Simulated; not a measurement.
Reactions of C$_{2}$H$_{3}$AlFNO, SMILES `[CH3][Al]([F])[N]=C=O`.

Calculated with an electronic-structure code (gas phase, PBE0-D4/def2-TZVP geometries, no zero-point term in ΔE). CBS: MP2 limit from def2 TZ/QZ plus the TZ coupled-cluster correction, frozen cores. This one scheme is used for every species. Triplets are unrestricted, without spin–orbit coupling. For Ge outer-core shells are correlated without core-valence functions, which leaves a few kJ/mol of doubt a bond. Scalar relativity is left out up to krypton. One conformer a species, not always the lowest.

| reaction | HF/CBS(def2) (kJ/mol) | CCSD(T)/CBS(def2) (kJ/mol) |
| --- | --- | --- |
| `[CH3][Al]([F])[N]=C=O` + `N[SiH3]` → `[CH3][Al]([F])[NH][SiH3]` + `N=C=O` | 60 | 40 |
| `[CH3][Al]([F])[N]=C=O` + H₂O → `[CH3][Al]([OH])[F]` + `N=C=O` | 16 | 9 |
| `[CH3][Al]([F])[N]=C=O` + `[OH][GeH3]` → `[CH3][Al]([F])[O][GeH3]` + `N=C=O` | -4 | -10 |
| `[CH3][Al]([F])[N]=C=O` → `O=C=[N][AlH][F]` + `[CH2]` (triplet) | 332 | 486 |
| `[CH3][Al]([F])[N]=C=O` + `BC(C)C` → `BC(C)(C)C` + `O=C=[N][AlH][F]` | 52 | 46 |

Largest T1 diagnostic: 0.018, for `N=C=O`.

Wall times of runs on species here (3 to 16 atoms): PBE0-D4/def2-TZVP relaxation (12 runs), 0.8 s to 2.4 min each; PBE0-D4/def2-TZVP vibrational analysis (10 runs), 0.8 s to 5.3 min each. They ran on 2 to 4 threads of various AMD EPYC, Arm Neoverse and Intel Xeon processors (where recorded). Some hosts were shared, and the program was a development build.
